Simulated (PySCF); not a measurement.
# Ac⁸⁷⁺ (actinium, charge +87): Hartree-Fock from Schrödinger to Dirac-Coulomb-Breit

Occupied: 1s1/2. Hartree-Fock calculated with PySCF 2.14 in an even-tempered Gaussian basis (15 s from 28 bohr⁻², ratio 2.7; 13 p from 34 bohr⁻², ratio 2.7), Gaussian nucleus throughout. NR is non-relativistic, sf-X2C the spin-free one-electron X2C Hamiltonian, X2C adds the bare one-electron spin-orbit term, X2C-SNSO screens it by Boettger's factors, DC is four-component Dirac-Coulomb, and the Gaunt and Breit terms are added at first order (total energies over the DC spinors, levels after relaxing the spinors in that mean field). QED terms are absent. Levels marked empty are virtual spinors of this ion.

```csv
level (eV),NR,sf-X2C,X2C,X2C-SNSO
1s1/2,-106248.3,-120310.6,-120310.6,-120310.6
2s1/2 (empty),-25982.4,-30342.9,-30342.9,-30342.9
2p1/2 (empty),-25816.3,-27430.4,-30135.0,-30095.5
2p3/2 (empty),-25816.3,-27430.4,-26471.1,-26481.0
3s1/2 (empty),-11474.2,-12996.4,-12996.4,-12996.4
```

Question: Where do the four-component calculations put these levels?

Answer: 1s1/2: DC -120468.2, DC+Gaunt -120175.7, DC+Breit -120175.8; 2s1/2 (empty): DC -30363.1, DC+Gaunt -30328.4, DC+Breit -30332.7; 2p1/2 (empty): DC -30091.0, DC+Gaunt -30019.1, DC+Breit -30028.3; 2p3/2 (empty): DC -26491.9, DC+Gaunt -26460.1, DC+Breit -26469.3; 3s1/2 (empty): DC -13002.2, DC+Gaunt -12992.5, DC+Breit -12993.8 (eV).

```json
{"Hamiltonian": "NR", "E (hartree)": "-7864.4988", "E − E(DC) (hartree)": "1056.9448", "CPU seconds": "0.24"}
{"Hamiltonian": "sf-X2C", "E (hartree)": "-8915.6147", "E − E(DC) (hartree)": "5.8288", "CPU seconds": "0.14"}
{"Hamiltonian": "X2C", "E (hartree)": "-8915.6147", "E − E(DC) (hartree)": "5.8288", "CPU seconds": "0.14"}
{"Hamiltonian": "X2C-SNSO", "E (hartree)": "-8915.6147", "E − E(DC) (hartree)": "5.8288", "CPU seconds": "0.14"}
{"Hamiltonian": "DC", "E (hartree)": "-8921.4435", "E − E(DC) (hartree)": "0.0000", "CPU seconds": "2.2"}
{"Hamiltonian": "DC+Gaunt", "E (hartree)": "-8910.6288", "E − E(DC) (hartree)": "10.8148", "CPU seconds": "3.6"}
{"Hamiltonian": "DC+Breit", "E (hartree)": "-8910.6288", "E − E(DC) (hartree)": "10.8148", "CPU seconds": "32"}
```

Weight of the small component: 1s1/2 0.119, 2s1/2 0.0298, 2p1/2 0.0297, 2p3/2 0.0261, 3s1/2 0.0129.

Koopmans' value for the highest occupied level at DC+Breit: 120175.8 eV, against an ionisation energy of 119945.7 ± 0.6 eV (theoretical estimate listed by NIST; NIST Atomic Spectra Database, ionization energies); the former lacks relaxation, correlation, QED and recoil.

The whole ladder took 39 s of wall time on 1 thread of Neoverse-V1 (shared host), launched as `OMP_NUM_THREADS=1 python relrun2.py TASK.json OUT` (a driver that calls PySCF for each Hamiltonian).
